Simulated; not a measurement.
The neptunium ion Np+, 92 electrons, occupied as [Rn] 5f4 7s2 (not the ground configuration).

All-electron calculation, scalar-relativistic Kohn-Sham, BLYP, spin-unpolarised, spherical densities, finite nucleus; Fermi nuclear charge, rms radius 5.7436 fm. Program: a radial shooting solver on a logarithmic mesh with Libxc functionals.

Energy parts (eV):
total: -782310.37
kinetic: 922957.91
electron-nucleus: -1982113.51
Hartree: 289959.19
exchange-correlation: -13113.97

Orbitals (lengths in bohr, moments of r in powers of bohr; r(90%) holds 90 % of the orbital's charge):
| orbital | occ. | eigenvalue (eV) | r(90%) |
|---|---|---|---|
| 1s | 2 | -119041.8 | 0.0249 |
| 2s | 2 | -22360.24 | 0.0882 |
| 2p | 6 | -18522.56 | 0.0862 |
| 3s | 2 | -5672.409 | 0.214 |
| 3p | 6 | -4609.322 | 0.224 |
| 3d | 10 | -3698.795 | 0.211 |
| 4s | 2 | -1460.924 | 0.450 |
| 4p | 6 | -1113.605 | 0.490 |
| 4d | 10 | -768.2445 | 0.520 |
| 4f | 14 | -404.0856 | 0.537 |
| 5s | 2 | -332.7178 | 0.921 |
| 5p | 6 | -224.6048 | 1.05 |
| 5d | 10 | -111.9007 | 1.25 |
| 6s | 2 | -57.2023 | 2.04 |
| 6p | 6 | -31.2075 | 2.55 |
| 5f | 4 | -11.5020 | 2.25 |
| 7s | 2 | -9.9825 | 5.22 |
| 6d | 0 | -8.6185 | 4.34 |
| 7p | 0 | -5.7030 | 7.01 |

The highest occupied level is 7s at -9.983 eV. The electron density at the nucleus is 7.47e+06 e/bohr^3 (large components only).

Time and hardware: the calculation behind this took 0.2 s of wall time on one thread (processor not recorded).
